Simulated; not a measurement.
Results of a calculation; reference values are marked as such.
Cm VII, configuration [Rn] 5f4. Code: a radial shooting solver on a logarithmic mesh with Libxc functionals. Model: non-relativistic Kohn-Sham, LDA (Slater exchange, Perdew-Wang correlation), spin-unpolarised, spherical densities, point nucleus; relativity is left out, which matters for an element this heavy.

Normalised radial functions P(r) = r R(r), r in bohr:

```
   r/bohr * 5s, o 5p, + 5f (the largest magnitude, 1.41, reaches the edge; | marks zero, & curves that meet)
0.0009349                             &*
 0.001247                             & *
 0.001663                             & *
 0.002236                             &  *
 0.002982                             &  *
 0.003977                             +o  *
 0.005348                             +o   *
 0.007132                             + o  *
 0.009513                             + o  *
  0.01269                             +   &
  0.01706                             + *  o
  0.02275                           * +      o
  0.03035                       *     +       o
   0.0408                     *       +      o
  0.05441                      *      |+ o
  0.07258                         o  *| +
  0.09758                   o         |   +    *
   0.1301                   o         |      +    *
   0.1736                             o *       +
   0.2334                *            |          + o
   0.3113              *              |      +      o
   0.4151                           & |  *
   0.5582       o        +            |                       *
   0.7444  o      +                   |                          *
   0.9929         +  o                |              *
    1.335               +       o     |    *
     1.78                      +     o|*
    2.375                          +  &
    3.193                            +&
    4.258                             &
```

5s: eigenvalue -359.26 eV, 4 radial nodes at r = 0.0200, 0.0738, 0.182, 0.402 bohr, <r> = 0.701 bohr, 90 % of the charge inside 0.986 bohr. 5p: eigenvalue -304.11 eV, 3 radial nodes at r = 0.0629, 0.174, 0.403 bohr, <r> = 0.727 bohr, 90 % of the charge inside 1.03 bohr. 5f: eigenvalue -90.776 eV, 1 radial node at r = 0.391 bohr, <r> = 1.01 bohr, 90 % of the charge inside 1.53 bohr.

Cost: the calculation behind this needed 0.13 s of wall time on one thread (processor not recorded).
